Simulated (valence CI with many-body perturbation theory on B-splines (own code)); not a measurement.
# E1 line list for Cn97+

Level of theory: valence CI with perturbative core correlation (CI+MBPT): five valence electrons over a frozen Dirac-Fock core [Ne], a basis of 11 s, 11 p, 10 d, 8 f, 5 g, 2 h functions for each j, with the one-electron correlation potential Σ1, the two-electron term Σ2, the three-electron term Σ3, Breit, model QED; selected CI, second order for the rest, scaled by the run's own slope (own B-spline code, finite nucleus).

The last digits are not significant, and no measured levels were compared; by estimate large intervals hold to a few tenths of a per cent, small ones and those within an open d or f shell to about a per cent. Among the levels kept, up to 4000 cm⁻¹ of a level comes from second order outside the variational space, and about a tenth of that is noise between levels of different J, which matters for small intervals. The start configuration was taken from a lighter ion of the sequence.

Lines 201 to 250 of 563 in falling wavelength, among levels below 60838 × 10³ cm⁻¹, chosen from the strongest by gf and those to the six lowest levels. Wavelengths and rates use the calculated energies. Electric multipoles are in the length gauge, E1 and E2 with the static RPA response of the core. Weak lines are less certain than strong ones. Lines between different terms over intervals too small for the method are left out, as are lines whose strength nearly cancels. The highest levels of a list are the least certain.

Levels are named by their leading jj configuration (3d3/2^4 stands for four electrons in 3d with j = 3/2), which in mixed levels can hold well under half, so a name can repeat and another be missing. Letters in brackets count levels of one name in rising energy.

| λ vac (Å) | Upper | Lower | A (s⁻¹) | S (a.u.) |
| --- | --- | --- | --- | --- |
| 3.756 | (3s 3p1/2 3p3/2^2 3d5/2) J=9/2 [c] | (3s^2 3p1/2 3p3/2 3d5/2) J=7/2 [b] | 2.75e+13 | 7.19e-03 |
| 3.756 | (3s 3p1/2^2 3p3/2 3d3/2) J=1/2 [a] | (3s^2 3p1/2^2 3d3/2) J=3/2 | 6.30e+11 | 3.29e-05 |
| 3.754 | (3s 3p1/2 3p3/2^2 3d3/2) J=5/2 [e] | (3s^2 3p1/2 3p3/2 3d3/2) J=3/2 [c] | 2.06e+13 | 3.23e-03 |
| 3.752 | (3s 3p1/2 3p3/2^2 3d3/2) J=7/2 [c] | (3s^2 3p1/2 3p3/2 3d3/2) J=5/2 [b] | 5.77e+13 | 1.20e-02 |
| 3.752 | (3s 3p1/2 3p3/2^2 3d3/2) J=7/2 [a] | (3s^2 3p1/2 3p3/2 3d3/2) J=5/2 [a] | 4.39e+13 | 9.15e-03 |
| 3.749 | (3s 3p1/2 3p3/2 3d3/2^2) J=3/2 [g] | (3s^2 3p1/2 3d3/2^2) J=3/2 | 2.50e+13 | 2.60e-03 |
| 3.749 | (3s 3p1/2 3p3/2^3) J=3/2 [a] | (3s^2 3p1/2 3p3/2^2) J=3/2 | 5.31e+13 | 5.53e-03 |
| 3.748 | (3s 3p1/2 3p3/2^2 3d5/2) J=3/2 [b] | (3s^2 3p1/2 3p3/2 3d5/2) J=5/2 [b] | 1.40e+13 | 1.46e-03 |
| 3.747 | (3s 3p1/2 3p3/2^2 3d3/2) J=9/2 | (3s^2 3p1/2 3p3/2 3d3/2) J=7/2 | 4.64e+13 | 1.21e-02 |
| 3.747 | (3s 3p1/2^2 3p3/2 3d5/2) J=7/2 [a] | (3s^2 3p1/2^2 3d5/2) J=5/2 | 1.65e+12 | 3.44e-04 |
| 3.746 | (3s 3p1/2 3p3/2^2 3d5/2) J=5/2 [d] | (3s^2 3p1/2 3p3/2 3d5/2) J=3/2 [b] | 7.31e+12 | 1.14e-03 |
| 3.744 | (3s 3p1/2 3p3/2^2 3d5/2) J=7/2 [c] | (3s^2 3p1/2 3p3/2 3d5/2) J=5/2 [b] | 2.58e+13 | 5.34e-03 |
| 3.741 | (3s 3p1/2 3p3/2^2 3d5/2) J=5/2 [a] | (3s^2 3p1/2 3p3/2 3d5/2) J=3/2 [a] | 2.22e+13 | 3.44e-03 |
| 3.740 | (3s 3p1/2 3p3/2^2 3d5/2) J=3/2 [c] | (3s^2 3p1/2 3p3/2 3d5/2) J=1/2 | 2.83e+13 | 2.92e-03 |
| 3.739 | (3p1/2^2 3p3/2^2 3d3/2) J=1/2 | (3s 3p1/2^2 3p3/2 3d3/2) J=1/2 [b] | 4.88e+13 | 2.52e-03 |
| 3.739 | (3s 3p1/2 3p3/2^2 3d5/2) J=5/2 [c] | (3s^2 3p1/2 3p3/2 3d5/2) J=5/2 [b] | 2.80e+13 | 4.33e-03 |
| 3.737 | (3s 3p1/2^2 3p3/2 3d5/2) J=3/2 [a] | (3s^2 3p1/2^2 3d5/2) J=5/2 | 9.48e+12 | 9.77e-04 |
| 3.737 | (3s 3p1/2 3p3/2^2 3d3/2) J=1/2 [c] | (3s^2 3p1/2 3p3/2 3d3/2) J=3/2 [c] | 2.95e+13 | 1.52e-03 |
| 3.736 | (3s 3p1/2 3p3/2 3d3/2^2) J=3/2 [g] | (3s^2 3p1/2 3d3/2^2) J=1/2 | 1.92e+13 | 1.98e-03 |
| 3.735 | (3s 3p1/2 3p3/2^2 3d5/2) J=3/2 [a] | (3s^2 3p1/2 3p3/2 3d5/2) J=5/2 [a] | 3.91e+13 | 4.02e-03 |
| 3.734 | (3s 3p1/2 3p3/2^2 3d3/2) J=3/2 [b] | (3s^2 3p1/2 3p3/2 3d3/2) J=3/2 [b] | 1.60e+13 | 1.65e-03 |
| 3.734 | (3s^2 3p3/2 3d3/2^2) J=3/2 [a] | (3s^2 3p1/2 3p3/2 3d3/2) J=3/2 [c] | 3.07e+13 | 3.16e-03 |
| 3.733 | (3s 3p1/2 3p3/2^2 3d5/2) J=7/2 [b] | (3s^2 3p1/2 3p3/2 3d5/2) J=5/2 [a] | 2.29e+13 | 4.71e-03 |
| 3.733 | (3s 3p1/2 3p3/2^2 3d5/2) J=5/2 [b] | (3s^2 3p1/2 3p3/2 3d5/2) J=5/2 [a] | 9.43e+12 | 1.45e-03 |
| 3.733 | (3s 3p1/2 3p3/2^2 3d3/2) J=3/2 [b] | (3s^2 3p1/2 3p3/2 3d3/2) J=1/2 [a] | 2.11e+13 | 2.17e-03 |
| 3.732 | (3s 3p1/2 3p3/2^2 3d5/2) J=5/2 [e] | (3s^2 3p1/2 3p3/2 3d5/2) J=3/2 [b] | 3.43e+13 | 5.27e-03 |
| 3.728 | (3s 3p1/2 3p3/2^2 3d3/2) J=1/2 [c] | (3s^2 3p1/2 3p3/2 3d3/2) J=1/2 [b] | 7.44e+13 | 3.80e-03 |
| 3.728 | (3s 3p1/2 3p3/2^2 3d5/2) J=1/2 [c] | (3s^2 3p1/2 3p3/2 3d5/2) J=1/2 | 2.54e+13 | 1.30e-03 |
| 3.728 | (3s 3p1/2 3p3/2^2 3d5/2) J=5/2 [d] | (3s^2 3p1/2 3p3/2 3d5/2) J=7/2 [b] | 1.96e+13 | 3.00e-03 |
| 3.728 | (3s 3p1/2 3p3/2^3) J=1/2 | (3s^2 3p1/2 3p3/2^2) J=1/2 | 5.73e+13 | 2.93e-03 |
| 3.726 | (3s 3p1/2 3p3/2^3) J=5/2 | (3s^2 3p1/2 3p3/2^2) J=5/2 | 6.23e+13 | 9.55e-03 |
| 3.726 | (3s 3p1/2 3p3/2^2 3d5/2) J=5/2 [b] | (3s^2 3p1/2 3p3/2 3d5/2) J=3/2 [a] | 1.06e+13 | 1.63e-03 |
| 3.725 | (3s 3p1/2 3p3/2^2 3d5/2) J=1/2 [c] | (3s^2 3p1/2 3p3/2 3d5/2) J=3/2 [b] | 3.60e+13 | 1.84e-03 |
| 3.725 | (3s 3p1/2^2 3p3/2 3d5/2) J=7/2 [b] | (3s^2 3p1/2^2 3d5/2) J=5/2 | 4.64e+13 | 9.46e-03 |
| 3.724 | (3s 3p1/2 3p3/2 3d3/2^2) J=5/2 [b] | (3s 3p1/2^2 3p3/2 3d3/2) J=5/2 [b] | 2.92e+13 | 4.47e-03 |
| 3.723 | (3s 3p1/2 3p3/2 3d3/2^2) J=3/2 [d] | (3s 3p1/2^2 3p3/2 3d3/2) J=5/2 [b] | 2.11e+13 | 2.15e-03 |
| 3.723 | (3s 3p1/2 3p3/2 3d3/2^2) J=1/2 [c] | (3s^2 3p1/2 3d3/2^2) J=1/2 | 8.25e+13 | 4.20e-03 |
| 3.722 | (3p1/2^2 3p3/2^2 3d3/2) J=7/2 | (3s^2 3p1/2 3d3/2^2) J=5/2 | 6.13e+13 | 1.25e-02 |
| 3.722 | (3s 3p1/2 3p3/2 3d3/2^2) J=5/2 [a] | (3s 3p1/2^2 3p3/2 3d3/2) J=3/2 [a] | 1.66e+13 | 2.54e-03 |
| 3.721 | (3s 3p1/2 3p3/2^2 3d5/2) J=3/2 [b] | (3s^2 3p1/2 3p3/2 3d5/2) J=5/2 [a] | 2.61e+13 | 2.66e-03 |
| 3.721 | (3s 3p1/2 3p3/2^3) J=3/2 [b] | (3s^2 3p1/2 3p3/2^2) J=1/2 | 1.13e+13 | 1.15e-03 |
| 3.721 | (3s 3p1/2 3p3/2^2 3d3/2) J=3/2 [b] | (3s^2 3p1/2 3p3/2 3d3/2) J=5/2 [a] | 2.23e+13 | 2.26e-03 |
| 3.720 | (3s 3p1/2 3p3/2^2 3d5/2) J=7/2 [b] | (3s^2 3p1/2 3p3/2 3d5/2) J=9/2 | 4.91e+12 | 9.98e-04 |
| 3.720 | (3s 3p1/2 3p3/2^2 3d3/2) J=3/2 [c] | (3s^2 3p1/2 3p3/2 3d3/2) J=3/2 [b] | 3.73e+13 | 3.79e-03 |
| 3.720 | (3s^2 3p1/2 3p3/2 3d3/2) J=3/2 [a] | (3s^2 3p1/2^2 3p3/2) J=3/2 | 1.82e+13 | 1.85e-03 |
| 3.720 | (3s 3p1/2 3p3/2^2 3d5/2) J=7/2 [e] | (3s^2 3p1/2 3p3/2 3d5/2) J=7/2 [b] | 5.77e+13 | 1.17e-02 |
| 3.718 | (3s 3p1/2 3p3/2 3d3/2^2) J=3/2 [c] | (3s 3p1/2^2 3p3/2 3d3/2) J=1/2 [b] | 1.16e+13 | 1.17e-03 |
| 3.717 | (3s 3p1/2 3p3/2^2 3d5/2) J=7/2 [c] | (3s^2 3p1/2 3p3/2 3d5/2) J=5/2 [a] | 1.38e+13 | 2.79e-03 |
| 3.716 | (3s 3p1/2^2 3p3/2 3d3/2) J=3/2 [b] | (3s^2 3p1/2^2 3d3/2) J=3/2 | 2.27e+13 | 2.30e-03 |
| 3.715 | (3s 3p1/2 3p3/2 3d3/2^2) J=7/2 [b] | (3s 3p1/2^2 3p3/2 3d3/2) J=5/2 [b] | 1.92e+14 | 3.89e-02 |

A run of the calculation behind this took 2.8 min of wall time on one thread of Arm Neoverse V1. The host was shared, so the time is rough.
